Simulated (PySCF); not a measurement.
Isomers C₄H₆F₂O₂Si:

A. `CC([SiH2]OC=O)=C(F)F`
B. `O=C(O)[C@@H]([SiH3])/C(F)=C\F`
C. `F/C=C(/[C@H](OC=O)[SiH3])F`

Spectrum 1. 1H NMR (400 MHz, computed): δ 7.60 (m, 1H), 6.10 (br s, 1H), 4.31 (d, 3H), 3.15 (m, 1H). 13C{1H} NMR (computed): δ 175.0 (C), 164.0 (C), 152.9 (CH), 34.8 (CH).

Spectrum 2. 1H NMR (400 MHz, computed): δ 8.01 (s, 1H), 6.35 (m, 1H), 4.55 (m, 1H), 4.49 (m, 3H). 13C{1H} NMR (computed): δ 169.9 (CH), 156.9 (C), 139.8 (CH), 64.5 (CH).

Spectrum 3. 1H NMR (400 MHz, computed): δ 8.24 (s, 1H), 5.37 (s, 2H), 1.87 (s, 3H). 13C{1H} NMR (computed): δ 167.8 (C), 165.8 (CH), 80.3 (C), 12.3 (CH3).

- GIAO PBE0/pcSseg-1 shieldings
- geometry from GFN2-xTB
- run in PySCF
- in vacuum, one computed conformer, non-relativistic Hamiltonian, equivalent nuclei averaged

References, each an isolated molecule treated in the same way: 1H and 13C against TMS. Splittings of carbon signals by F and P are missing where no couplings were computed. Where no couplings were computed, multiplicities follow the n + 1 count of equivalent neighbours, and m marks all less simple cases (inequivalent or close neighbours, rings, F or P nearby). Acid and N–H amide carbonyl carbons lie up to 10 ppm further downfield in solution (hydrogen bonding). Shifts are as computed. Against solution values, carbons near 30 ppm lie about +3 ppm off and those near 130 ppm about +5 ppm. Of 1211 compounds with measured shifts, 218 miss one by over three times the rms of a fit or turn the order of signals round; such compounds aren't used in these exercises. OH and NH positions are gas-phase values without hydrogen bonding to other molecules.

Task: Match each spectrum to its structure.

Result: 1–B, 2–C, 3–A.

- Spectrum 1 (B): 4 13C signals; δC 175.0 is a carboxylic acid carbon; δC 164.0 is a fully substituted alkene carbon.
- Spectrum 2 (C): 4 13C signals; δC 169.9 is an ester carbonyl carbon; δC 156.9 is a fully substituted alkene carbon.
- Spectrum 3 (A): 4 13C signals; δC 12.3 is an allylic methyl carbon; δH 1.87 is the hydrogen on an allylic methyl carbon.

Time and hardware: 3 timed runs behind this (PBE0/pcSseg-1 NMR shielding; inputs of 15 atoms) took 46 to 53 s of wall time each, on one thread of Arm Neoverse N1 (where recorded). Some hosts were shared with other jobs, which can slow a run.
